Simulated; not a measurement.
Worked example: C3H6F2 + C2H2FSi → C3H6F + C2H2F2Si

Species: C3H6F2 `FCCCF`, singlet; C2H2FSi `C#C[SiH]F`, doublet; C3H6F `[CH2]CCF`, doublet; C2H2F2Si `C#C[SiH](F)F`, singlet. A radical takes F: the energy is the difference in strength between the C–F bond broken and the Si–F bond made.

Shapes, held fixed at every level: PBE0-D4/def2-TZVP. Flexible molecules stand in one conformer, not always the lowest. Programs: an electronic-structure code. Electronic energies: no zero-point or thermal term.

At CCSD(T)/CBS estimate; 1 Eh = 2625.50 kJ/mol:

```
 species  energy (Eh)
  C3H6F2  -317.342093
 C2H2FSi  -466.124031
   C3H6F  -217.486938
C2H2F2Si  -566.054476
```

Q: Work out ΔE of the reaction at this level.

A: 
1. Products less reactants: (-217.486938) + (-566.054476) − [(-317.342093) + (-466.124031)] = -0.075290 Eh = -197.7 kJ/mol.

Other levels give -215.0 (HF/def2-TZVPP) to -161.1 kJ/mol (PBE-D4/def2-TZVPP). No measured value is set beside it here. Spin contamination: C2H2FSi (⟨S²⟩ up to 0.82). Open shells run unrestricted. The CBS estimate extrapolates MP2 from def2-TZVPP and def2-QZVPP and adds CCSD(T) − MP2 in the triple-zeta set, cores frozen. The median of the other levels is -189.2 kJ/mol.

Cost: 24 of the runs behind this (inputs of 6 to 11 atoms) took 2.2 s to 3.7 min of wall time each (median 5.2 s), on 1 to 4 threads of various Arm Neoverse and Intel Xeon processors (where recorded). Some hosts were shared, and the program was a development build.
